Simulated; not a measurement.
C2H7ClSi2 can be A, `C=C[SiH2][SiH2]Cl`, or B, `C=C[SiH]([SiH3])Cl`.

Gas-phase electronic energies from the program, PBE0-D4/def2-TZVP geometries. CCSD(T)/CBS adds triple-zeta CCSD(T) − MP2 to the extrapolated MP2 energy (def2 sets, frozen cores). DFT in def2-TZVPP. B3LYP here is the variant with VWN-RPA as its local correlation; programs differ in this. One conformer a species, not always the lowest.

A:

```xyz
12

C     1.7545    1.2992   -0.8751
C     1.1909    0.1177   -0.6387
Si    0.2309   -0.2643    0.9064
Si   -2.0042   -0.6873    0.3496
Cl   -2.0237   -2.1957   -1.0676
H     2.2926    1.5066   -1.7958
H     1.7050    2.1122   -0.1563
H     1.2719   -0.6576   -1.3986
H     0.7612   -1.4761    1.5903
H     0.3026    0.8970    1.8368
H    -2.6650    0.4974   -0.2556
H    -2.8167   -1.1491    1.5047
```

B:

Z-matrix (Å, degrees):
```
Si
C 1 1.852
Cl 1 2.071 2 109.7
Si 1 2.340 2 112.4 3 -118.6
H 1 1.487 2 108.3 3 117.3
C 2 1.331 1 122.0 3 -122.8
H 2 1.088 1 119.1 3 59.2
H 4 1.487 1 110.2 2 176.6
H 4 1.487 1 109.4 2 56.6
H 4 1.488 1 110.0 2 -63.0
H 6 1.087 2 121.7 1 2.3
H 6 1.086 2 122.2 1 -177.8
```

Question: Which isomer does CCSD(T)/CBS put lower? Give the gap. (Estimate.)

Answer: the program gave: B, by 7.0 kJ/mol.

Question: Give E(B) − E(A) in kJ/mol with r2SCAN-D4, BLYP-D4, PBE0-D4, CCSD/def2-TZVPP, MP2/def2-TZVPP, B3LYP, ωB97M-V. (Best estimate.)

Answer: The calculation gave: r2SCAN-D4 -7.3, BLYP-D4 -7.4, PBE0-D4 -7.0, CCSD/def2-TZVPP -6.8, MP2/def2-TZVPP -7.8, B3LYP -6.2, ωB97M-V -7.2. None reverses the order clearly.

Question: Does the order hold for the free energy at 298.15 K (harmonic terms from PBE0-D4)? (Estimate.)

Answer: Computed: Yes: G(B) − G(A) = -7.3 kJ/mol, for one conformer each. Modes under 60 cm⁻¹, often nearly free rotors, make the harmonic entropy too high.

Largest T1 diagnostic: 0.012.

Leaving LDA and LC-ωPBE aside and taking each functional with its dispersion term where it has one, the values, not all of them listed here, spread over 1.0 kJ/mol, from B97M-V to ωB97X-V.

Wall-clock times of runs on species here (12 atoms): BLYP-D4/def2-TZVPP single point (2 runs), 1.9 to 2.5 s each; PBE0-D4/def2-TZVPP single point (2 runs), 2.8 to 4.4 s each; wB97X-V/def2-TZVPP single point (2 runs), 7 to 11 s each; B97M-V/def2-TZVPP single point (2 runs), 6.5 to 13 s each; PBE0-D4/def2-TZVP relaxation (2 runs), 27 to 55 s each; PBE0-D4/def2-TZVP vibrational analysis (2 runs), 2.4 to 3.5 min each. They ran on 4 threads of Arm Neoverse V1 or Intel Xeon Platinum 8581C. The hosts were shared, and the program was a development build.
